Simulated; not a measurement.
Species: Am83+. Configuration: [Ne] 3s2.

Method: non-relativistic Kohn-Sham, LDA (Slater exchange, Perdew-Wang correlation), spin-unpolarised, spherical densities, point nucleus; relativity is left out, which matters for an element this heavy; computed with a radial shooting solver on a logarithmic mesh with Libxc functionals.

Energy parts (hartree):
part                       energy
total                 -18059.1294
kinetic                18057.7552
electron-nucleus      -37088.8211
Hartree                 1131.3243
exchange-correlation    -159.3877

Orbitals (lengths in bohr, moments of r in powers of bohr; <r^-3> diverges for s and p1/2):
| orbital | occ. | eigenvalue (hartree) | <1/r> | <r^2> | <r^4> | <r^-3> |
|---|---|---|---|---|---|---|
| 1s | 2 | -4243.465 | 94.43 | 0.0003381 | 2.874e-07 | - |
| 2s | 2 | -971.1511 | 22.75 | 0.005030 | 0.00004175 | - |
| 2p | 6 | -953.9251 | 22.74 | 0.003676 | 0.00002558 | 31950 |
| 3s | 2 | -413.8463 | 9.795 | 0.02616 | 0.0009843 | - |

The highest occupied level is 3s at -11261.3 eV. Virial ratio -V/T = 2.00008. The electron density at the nucleus is 6.192e+05 e/bohr^3. For comparison, the ionisation energy in NIST's Atomic Spectra Database is 13000 eV (theoretical). In exact Kohn-Sham theory the highest level is minus the ionisation energy; the functional's error, spin-orbit coupling or QED terms that a run lacks, the filling of open shells and the uncertainty of a tabulated value can all part the two.

Run time: the calculation behind this needed 0.03 s (wall time) on one thread (processor not recorded).
